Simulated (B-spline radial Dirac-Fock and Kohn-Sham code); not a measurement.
# Electron momentum distribution of Cm¹⁰⁺: Compton profiles

System: curium as Cm¹⁰⁺, [Xe] 4f14 5d10 5f4 6s2 6p2.

Calculated with an atomic code on a B-spline grid, using the impulse approximation on relativistic Hartree-Fock (Dirac-Fock) wave functions, averaged over the configuration. pz is in atomic units of momentum; subshell profiles are per electron, for a selection of subshells; open shells are spread over both j values by their weights.

```csv
pz,J total,J 2p1/2,J 3p1/2,J 4p1/2,J 6p3/2
0,7.141,0.0119,0.0318,0.0672,0.315
0.2,7.101,0.0119,0.0318,0.0672,0.314
0.3,7.053,0.0119,0.0318,0.0672,0.313
0.4,6.986,0.0119,0.0318,0.0672,0.311
0.5,6.904,0.0119,0.0318,0.0672,0.307
0.6,6.807,0.0119,0.0318,0.0672,0.299
0.8,6.579,0.0119,0.0318,0.0671,0.273
1,6.326,0.0119,0.0318,0.0671,0.234
1.2,6.068,0.0119,0.0318,0.0670,0.187
1.4,5.822,0.0119,0.0318,0.0669,0.139
1.6,5.595,0.0119,0.0318,0.0667,0.0969
1.8,5.383,0.0119,0.0318,0.0665,0.0653
2,5.181,0.0119,0.0318,0.0662,0.0448
2.5,4.665,0.0119,0.0318,0.0649,0.0278
3,4.107,0.0119,0.0317,0.0629,0.0271
4,3.092,0.0119,0.0315,0.0563,0.0154
5,2.460,0.0119,0.0310,0.0468,0.00520
7,1.820,0.0119,0.0292,0.0258,0.00294
10,1.154,0.0118,0.0240,0.00783,0.000999
15,0.5748,0.0114,0.0129,0.00477,0.000313
20,0.3308,0.0105,0.00514,0.00307,0.000173
30,0.1350,0.00792,0.00122,0.000431,2.35e-05
40,0.06553,0.00523,0.00112,0.000272,2.06e-05
60,0.02172,0.00194,0.000584,0.000163,7.37e-06
100,0.005283,0.000297,9.13e-05,2.59e-05,< 1e-6
```

J(0) = 7.141. The 6s1/2 subshell gives the largest part, 12 %.

Mean momentum ⟨p⟩ by subshell (a.u.): 1s1/2 121, 2s1/2 43.0, 2p1/2 55.5, 2p3/2 43.5, 3s1/2 21.1, 3p1/2 25.1, 3p3/2 21.5, 3d3/2 25.8, 3d5/2 24.8, 4s1/2 11.3, 4p1/2 12.8, 4p3/2 11.3, 4d3/2 12.7, 4d5/2 12.3, 4f5/2 13.5, 4f7/2 13.3, 5s1/2 5.80, 5p1/2 6.24, 5p3/2 5.57, 5d3/2 5.78, 5d5/2 5.58, 5f5/2 5.05, 5f7/2 4.97, 6s1/2 2.92, 6p1/2 3.05, 6p3/2 2.76.
